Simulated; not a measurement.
Family: H-ended C [110] rods of face-fused adamantane cages. Gas-phase values, no solvent. Each species was relaxed from one start; no search for lower structures was made at this level. Strings in code marks are SMILES. All members: neutral, multiplicity 1. Level: PBE0-D3(BJ)/def2-SVP // PBE-D3(BJ)/def2-SVP.  The ionisation energy is E(N − 1 electrons) − E(N electrons) at the parent's geometry.

```json
[
 {"species": "C54H60 rod of 12 cages", "n (atoms other than H)": "54", "1/n": "0.0185", "vertical ionisation energy (Delta-SCF) (eV)": "7.43"},
 {"species": "C46H52 rod of 10 cages", "n (atoms other than H)": "46", "1/n": "0.0217", "vertical ionisation energy (Delta-SCF) (eV)": "7.55"},
 {"species": "C38H44 rod of 8 cages", "n (atoms other than H)": "38", "1/n": "0.0263", "vertical ionisation energy (Delta-SCF) (eV)": "7.72"},
 {"species": "C30H36 rod of 6 cages `C1C2CC3C4CC56CC78CC9CC%10C%11CC%12%13CC(C2)(C(C14)C5C%12C%107)C3C6C%13C8C%11C9`", "n (atoms other than H)": "30", "1/n": "0.0333", "vertical ionisation energy (Delta-SCF) (eV)": "withheld"},
 {"species": "C22H28 rod of 4 cages `C1C2CC3C4CC56CC7CC8C9CC(C2)(C(C14)C85)C3C6C9C7`", "n (atoms other than H)": "22", "1/n": "0.0455", "vertical ionisation energy (Delta-SCF) (eV)": "8.35"},
 {"species": "C18H24 rod of 3 cages `C1C2C3CC4CC2C2C5CC6CC(C15)C3C2(C4)C6`", "n (atoms other than H)": "18", "1/n": "0.0556", "vertical ionisation energy (Delta-SCF) (eV)": "8.62"},
 {"species": "C14H20 rod of 2 cages `C1C2CC3C4CC5CC(C14)C(C2)C3C5`", "n (atoms other than H)": "14", "1/n": "0.0714", "vertical ionisation energy (Delta-SCF) (eV)": "8.99"}
]
```

### Question
Fit vertical ionisation energy (Delta-SCF) = a + b·x to the 6 complete rows by least squares, with x = 1/n. Give a, b and the rms residual, and predict the withheld value.

### Answer
Means of the 6 rows: x̄ = 0.039833, ȳ = 8.11 eV. Σ(x − x̄)² = 0.0022442 and Σ(x − x̄)(y − ȳ) = 0.067119, so b = 29.908 and a = ȳ − b·x̄ = 6.919 eV. The rms residual is 0.046 eV. At x = 0.0333 the line gives 7.91 eV. The run for C30H36 rod of 6 cages `C1C2CC3C4CC56CC78CC9CC%10C%11CC%12%13CC(C2)(C(C14)C5C%12C%107)C3C6C%13C8C%11C9` gave 7.97 eV, so the line is off by 0.06 eV, within twice the rms residual.

Codes: unnamed code.
